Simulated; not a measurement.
Species: Fr. Configuration: [Rn] 7p1 (not the ground configuration).

All-electron calculation, Dirac Kohn-Sham, BLYP, spin-unpolarised, spherical densities, point nucleus; open shells fill j = l - 1/2 first. Program: a radial shooting solver on a logarithmic mesh with Libxc functionals.

Energy parts (Ry):
part                        energy
total                  -48659.7807
kinetic                 58066.8461
electron-nucleus      -124293.3867
Hartree                 18435.0970
exchange-correlation     -868.3370

Orbitals (lengths in bohr, moments of r in powers of bohr; <r^-3> diverges for s and p1/2; r(max) is where P^2 peaks):
| orbital | occ. | eigenvalue (Ry) | r(max) | <r^-3> |
|---|---|---|---|---|
| 1s1/2 | 2 | -7439.621 | 0.008939 | - |
| 2s1/2 | 2 | -1359.627 | 0.05273 | - |
| 2p1/2 | 2 | -1308.362 | 0.03815 | - |
| 2p3/2 | 4 | -1094.407 | 0.04646 | 28880 |
| 3s1/2 | 2 | -335.3313 | 0.1485 | - |
| 3p1/2 | 2 | -312.1369 | 0.1380 | - |
| 3p3/2 | 4 | -263.5879 | 0.1546 | 6991 |
| 3d3/2 | 4 | -226.2171 | 0.1194 | 1236 |
| 3d5/2 | 6 | -216.1050 | 0.1239 | 980.8 |
| 4s1/2 | 2 | -81.13673 | 0.3320 | - |
| 4p1/2 | 2 | -70.88812 | 0.3287 | - |
| 4p3/2 | 4 | -58.60440 | 0.3617 | 1782 |
| 4d3/2 | 4 | -42.09894 | 0.3508 | 291.1 |
| 4d5/2 | 6 | -39.81502 | 0.3606 | 225.1 |
| 4f5/2 | 6 | -18.23546 | 0.3121 | 52.91 |
| 4f7/2 | 8 | -17.67544 | 0.3164 | 49.84 |
| 5s1/2 | 2 | -16.29416 | 0.7046 | - |
| 5p1/2 | 2 | -12.53400 | 0.7310 | - |
| 5p3/2 | 4 | -9.89839 | 0.8043 | 379.3 |
| 5d3/2 | 4 | -4.49043 | 0.8935 | 47.48 |
| 5d5/2 | 6 | -4.12540 | 0.9197 | 36.08 |
| 6s1/2 | 2 | -2.14866 | 1.580 | - |
| 6p1/2 | 2 | -1.21214 | 1.775 | - |
| 6p3/2 | 4 | -0.87456 | 2.005 | 46.05 |
| 7p1/2 | 1 | -0.08650 | 6.175 | - |
| 7p3/2 | 0 | -0.06837 | 7.074 | 2.525 |

The highest occupied level is 7p1/2 at -1.177 eV. Summed over all electrons, <r^2> = 128.6 bohr^2, which gives a Langevin (diamagnetic) susceptibility term of -102 x 10^-6 cm^3/mol.

Timing: the run behind this took 0.3 s on one thread (processor not recorded).
